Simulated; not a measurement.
The same group exchange along the group B, Al, Ga, In.

Isolated molecules relaxed with PBE0-D4/def2-TZVP; ΔE leaves out vibrations. CBS: MP2 limit from def2 TZ/QZ plus the TZ coupled-cluster correction, frozen cores. This one scheme is used for every species. DFT in def2-TZVPP. def2 core potentials past Kr. For Ga, In outer-core shells are correlated without core-valence functions, which leaves a few kJ/mol of doubt a bond. Scalar relativity is left out up to krypton. One conformer a species, not always the lowest.

```csv
reaction,CCSD(T)/CBS(def2) (eV)
`[SiH3]OB(Cl)Cl` + `C=C=CN` → `C=C=C(N)[SiH3]` + `OB(Cl)Cl`,0.85
`[SiH3][O][Al]([Cl])[Cl]` + `C=C=CN` → `C=C=C(N)[SiH3]` + `[OH][Al]([Cl])[Cl]`,1.05
`[SiH3][O][Ga]([Cl])[Cl]` + `C=C=CN` → `C=C=C(N)[SiH3]` + `[OH][Ga]([Cl])[Cl]`,?
`[SiH3][O][In]([Cl])[Cl]` + `C=C=CN` → `C=C=C(N)[SiH3]` + `[OH][In]([Cl])[Cl]`,0.97
```

Q: Fill in the missing values. (Best estimate.)

A: the program gave: `[SiH3][O][Ga]([Cl])[Cl]` + `C=C=CN` → `C=C=C(N)[SiH3]` + `[OH][Ga]([Cl])[Cl]`: +0.95 eV.

Largest T1 diagnostic: 0.014, for `[OH][In]([Cl])[Cl]`.

Wall-clock times of runs on species here: PBE0-D4/def2-TZVP vibrational analysis (10 runs), 37 s to 2.8 min each. They ran on 2 to 4 threads of various AMD EPYC and Arm Neoverse processors (where recorded), plus one NVIDIA H100 GPU for one of the runs. Some shared hosts and GPUs; development build.
